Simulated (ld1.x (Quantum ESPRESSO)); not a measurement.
# LDA (PZ) PAW dataset for H (Z = 1), scalar-relativistic all-electron reference.

Input for ld1.x (Quantum ESPRESSO) 7.5:

```
&input
   title='H', zed=1., rel=1, dft='PZ', iswitch=3,
   config='1s1 2p-2',
   nld=2, rlderiv=1.20, eminld=-2.0, emaxld=5.0, deld=0.02
 /
 &inputp
   pseudotype=3, lpaw=.true., tm=.true., lloc=-1, rcloc=0.80,
   nlcc=.false.,
   which_augfun='PSQ', rmatch_augfun_nc=.true.,
   file_pseudopw='H.UPF', file_wfcaegen='ae.wfc', file_wfcncgen='nc.wfc', file_beta='beta', file_chi='chi', file_wfcusgen='us.wfc'
 /
4
1S  1  0   1.00   0.00  0.85  1.10  0.0
1S  1  0   0.00   0.70  0.85  1.10  0.0
2P  2  1  -2.00   0.05  0.95  1.05  0.0
2P  2  1  -2.00   0.60  0.95  1.05  0.0
 &test
   configts(1)='1s1'
 /
```

Command:

```bash
ld1.x < H.in > H.out
```

Output (shortened: banner, matrices, multipoles, cross overlaps and the repeated all-electron block are left out):

```
[... start of the log left out ...]
     Ekin =       0.849687 Ry,       0.424844 Ha,      11.560585 eV
     Encl =      -1.841622 Ry,      -0.920811 Ha,     -25.056546 eV
     Eh   =       0.565570 Ry,       0.282785 Ha,       7.694965 eV
     Exc  =      -0.465430 Ry,      -0.232715 Ha,      -6.332492 eV

     normalization and overlap integrals

     s(1S/1S) =  1.000000  <r> =   1.6733  <r2> =    3.8158  r(max) =   1.0513

     ------------------------ End of All-electron run ------------------------

     --------------------- Generating PAW atomic setup --------------------

      Generating local potential from pseudized AE potential:
      Matching radius rcloc =   0.8000

      Local pseudo, rcloc= 0.799 Estimated cut-off energy=    35.77 Ry

      Computing core charge for PAW:
      Integrated core pseudo-charge :   0.00
      Wfc-us  1S rcutus= 1.105  Estimated cut-off energy=    36.50 Ry
      Wfc-us  1S rcutus= 1.105  Estimated cut-off energy=    40.05 Ry
      Wfc-us  2P rcutus= 1.051  Estimated cut-off energy=    61.74 Ry
      Wfc-us  2P rcutus= 1.051  Estimated cut-off energy=    62.29 Ry

     Required augmentation: PSQ   radius:    1.100000

     Q pseudized with Bessel functions
     Expected ecutrho=     328.3552 due to l1=  0   l2=  0

 %%%%%%%%%%%%%%%%%%%%%%%%%%%%%%%%%%%%%%%%%%%%%%%%%%%%%%%%%%%%%%%%%%%%%%%%%%%%%%
     Error in routine new_paw_hamiltonian (1):
     negative rho
 %%%%%%%%%%%%%%%%%%%%%%%%%%%%%%%%%%%%%%%%%%%%%%%%%%%%%%%%%%%%%%%%%%%%%%%%%%%%%%

     stopping ...
```

The run stopped because the spherical valence density built from the smooth waves and the augmentation charge turned negative at some radius.

The run took about 0.07 s on one core of a shared server CPU.
